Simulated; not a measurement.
Reactions of BClH5NOSi (`N[SiH](Cl)BO`).

Gas-phase electronic energies from the program, PBE0-D4/def2-TZVP geometries. CCSD(T)/CBS adds triple-zeta CCSD(T) − MP2 to the extrapolated MP2 energy (def2 sets, frozen cores). This one scheme is used for every species. Functionals use def2-TZVPP. For Se outer-core shells are correlated without core-valence functions, which leaves a few kJ/mol of doubt a bond. Scalar relativity is left out up to krypton. Each species was taken in one conformer, which may not be the lowest.

| reaction | PBE-D4 (kcal/mol) | MP2/CBS(def2) (kcal/mol) | ωB97X-V (kcal/mol) | ωB97M-V (kcal/mol) |
| --- | --- | --- | --- | --- |
| `N[SiH](Cl)BO` + `CN[SiH](N)F` → `N[Si@H](F)N[Si@@H](N)Cl` + `CBO` | -41.4 | -48.2 | -44.1 | -46.5 |
| `N[SiH](Cl)BO` + `BC` → `BC[SiH](N)Cl` + `BO` | -8.3 | -12.6 | -9.8 | -11.3 |
| `N[SiH](Cl)BO` + `N[SiH](O)O` → `N[Si@H](Cl)O[Si@@H](N)O` + `BO` | -31.0 | -38.4 | -36.0 | -37.1 |
| `N[SiH](Cl)BO` + `[OH][Al]([F])[SeH]` → `N[SiH](Cl)BF` + `[OH][Al]([OH])[SeH]` | 13.4 | 13.9 | 13.0 | 13.2 |
| `N[SiH](Cl)BO` → `N[SiH2]B(O)Cl` | 3.1 | 4.7 | 4.2 | 4.3 |

(1) Give the CCSD(T)/CBS values in the same order. (An estimate is asked.)

Largest T1 diagnostic: 0.014, for `BO`.

Results:

(1) The program gave: -45.7, -10.8, -36.8, 13.6, 4.3 kcal/mol.

Wall-clock times of runs on species here: PBE0-D4/def2-TZVP vibrational analysis (8 runs), 13 s to 4.6 min each. They ran on 2 to 4 threads of various AMD EPYC, Arm Neoverse and Intel Xeon processors (where recorded). Some shared hosts; development build.
